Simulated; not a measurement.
Species: the seaborgium ion Sg+. Configuration: [Rn] 5f14 6d3 7s2. All-electron calculation, scalar-relativistic Kohn-Sham, exchange-only PBE, spin-polarised, spherical densities, point nucleus; open shells are filled with parallel spins first (spin-orbit coupling, left out, can overturn this in heavy ions). Program: a radial shooting solver on a logarithmic mesh with Libxc functionals.

Radial electron density D(r) = 4 pi r^2 rho(r):

```
   r/bohr * D(r) (the largest magnitude, 217, reaches the edge; | marks zero)
0.0006567 |       *
0.0007707 |         *
0.0009044 |          *
  0.00107 |             *
 0.001255 |               *
 0.001473 |                  *
 0.001729 |                     *
 0.002045 |                        *
   0.0024 |                           *
 0.002816 |                              *
 0.003332 |                                  *
  0.00391 |                                    *
 0.004588 |                                       *
 0.005428 |                                        *
 0.006369 |                                        *
 0.007474 |                                       *
 0.008771 |                                      *
  0.01038 |                                    *
  0.01218 |                                  *
  0.01429 |                                  *
   0.0169 |                                    *
  0.01984 |                                        *
  0.02328 |                                             *
  0.02754 |                                                   *
  0.03231 |                                                      *
  0.03792 |                                                     *
   0.0445 |                                                 *
  0.05264 |                                            *
  0.06177 |                                           *
  0.07249 |                                              *
  0.08575 |                                                   *
   0.1006 |                                                     *
   0.1181 |                                                 *
   0.1397 |                                        *
   0.1639 |                                   *
   0.1924 |                                     *
   0.2258 |                                         *
   0.2671 |                                      *
   0.3134 |                            *
   0.3678 |                   *
   0.4351 |               *
   0.5105 |               *
   0.5991 |               *
   0.7087 |            *
   0.8317 |         *
    0.976 |      *
    1.145 |    *
    1.355 |  *
     1.59 | *
    1.866 |*
    2.207 |*
     2.59 |*
     3.04 *
    3.596 *
     4.22 *
    4.952 *
    5.811 *
    6.874 *
    8.067 *
    9.466 *
```

D(r) has 5 maxima, at r = 0.00612, 0.0339, 0.0982, 0.233, 0.536 bohr, and minima at 0.0135, 0.0603, 0.168, 0.456 bohr, inside which lie 1.79, 10.61, 30.24, 63.07 electrons.

Run time: the calculation behind this took 0.46 s of wall time on one thread (processor not recorded).
